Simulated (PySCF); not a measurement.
The 32-electron isoelectronic series, spin-free X2C

All values are computed (PySCF 2.14, energy differences of UHF-based or UKS calculations, no spin-orbit coupling). Each ion has its own even-tempered basis scaled to its charge (17s14p7d4f4g for the first); frozen: [Ne]. Ionisation energies in eV, correlation energies of the ion in mhartree.

```tsv
ion	configuration	UHF	LDA	PBE	PBE0	r2SCAN	MP2 (outer shells)	E_corr MP2	NIST (with spin-orbit, Breit and QED)
Fm⁶⁸⁺	[Ar] 3d10 4s2 4p2 (3P)	5070.3	5072.8	5072.2	5072.0	5072.4	5071.5	-1106.0	5420 ± 50 (t)
Md⁶⁹⁺	[Ar] 3d10 4s2 4p2 (3P)	5215.1	5217.6	5217.0	5216.9	5217.3	5216.3	-1108.4	5580 ± 50 (t)
No⁷⁰⁺	[Ar] 3d10 4s2 4p2 (3P)	5360.3	5362.8	5362.2	5362.1	5362.4	5361.5	-1110.7	5750 ± 60 (t)
Lr⁷¹⁺	[Ar] 3d10 4s2 4p2 (3P)	5510.3	5512.8	5512.2	5512.0	5512.5	5511.5	-1112.7	5920 ± 60 (t)
Rf⁷²⁺	[Ar] 3d10 4s2 4p2 (3P)	5660.1	5662.6	5662.0	5661.8	5662.2	5661.3	-1114.5	6100 ± 70 (t)
Db⁷³⁺	[Ar] 3d10 4s2 4p2 (3P)	5814.8	5817.2	5816.6	5816.5	5816.9	5816.0	-1116.8	6280 ± 90 (t)
Sg⁷⁴⁺	[Ar] 3d10 4s2 4p2 (3P)	5969.3	5971.7	5971.1	5971.0	5971.4	5970.5	-1119.3	6460 ± 90 (t)
Bh⁷⁵⁺	[Ar] 3d10 4s2 4p2 (3P)	6128.1	6130.5	6130.0	6129.8	6130.2	6129.3	-1120.4	6650 ± 100 (t)
Hs⁷⁶⁺	[Ar] 3d10 4s2 4p2 (3P)	6287.9	6290.3	6289.7	6289.6	6290.0	6289.1	-1122.7	6840 ± 110 (t)
Mt⁷⁷⁺	[Ar] 3d10 4s2 4p2 (3P)	6451.6	6454.0	6453.4	6453.3	6453.7	6452.8	-1125.6	7030 ± 120 (t)
```

Each ion has its own basis, which adds noise of up to about 0.1 % along the series.

NIST values marked (s) are semi-empirical, (t) theoretical. Open shells are high-spin determinants of the terms that Hund's rules give.

Spin-orbit coupling of the open shells is absent from the calculated values and included in NIST's; it grows fast with Z.
